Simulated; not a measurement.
`N=C[SiH2][GaH2]` + `NBO` → `OB[NH][GaH2]` + `N=C[SiH3]`  (cleavage of the Ga–Si bond)

Program: an electronic-structure code. Geometries: PBE0-D4/def2-TZVP. ΔE: electronic, gas phase. CCSD(T)/CBS adds triple-zeta CCSD(T) − MP2 to the extrapolated MP2 energy (def2 sets, frozen cores). This one scheme is used for every species. DFT in def2-TZVPP. For Ga outer-core shells are correlated without core-valence functions, which leaves a few kJ/mol of doubt a bond. Scalar relativity is left out up to krypton. One conformer a species, not always the lowest. Close contacts that the SMILES don't draw, and that count in the energies: Ga···N 2.14 Å in `N=C[SiH2][GaH2]`; Ga···O 2.21 Å in `OB[NH][GaH2]`.

CCSD(T)/CBS gives +36.6 kJ/mol.

(1) Another level gave +55.7 kJ/mol. Which?
A. SCS-MP2/def2-TZVPP
B. PBE0/def2-TZVPP
C. PBE-D4/def2-TZVPP
D. ωB97X-V/def2-TZVPP

Largest T1 diagnostic among the species: 0.015.

Results:

(1) C. PBE-D4 55.7, PBE0 51.1, ωB97X-V 36.4, SCS-MP2/def2-TZVPP 24.3 kJ/mol.

Leaving LDA and LC-ωPBE aside and taking each functional with its dispersion term where it has one, the values, not all of them listed here, spread over 22.6 kJ/mol, from B2PLYP to PBE-D4. LDA lies +9.9 kJ/mol from PBE without D4. In def2-TZVPP, CCSD(T) changes the Hartree–Fock value by +15.6 kJ/mol (the triples alone add +2.0 kJ/mol) and MP2 changes it by +12.0 kJ/mol.

CCSD(T)/CBS has its own doubt, a few kJ/mol and more with outer-core shells, so smaller differences from it don't rank the levels.

Wall-clock times of runs on species here (7 to 10 atoms): PBE-D4/def2-TZVPP single point (4 runs), 1.5 to 3.4 s each; PBE0-D4/def2-TZVPP single point (4 runs), 1.8 to 4 s each; PBE0-D4/def2-TZVP relaxation (4 runs), 15 to 38 s each; PBE0-D4/def2-TZVP vibrational analysis (4 runs), 52 s to 2.4 min each. They ran on 2 to 4 threads of AMD EPYC 7R13 or Arm Neoverse V2 (where recorded). Some hosts were shared with other jobs. The program was a development build.
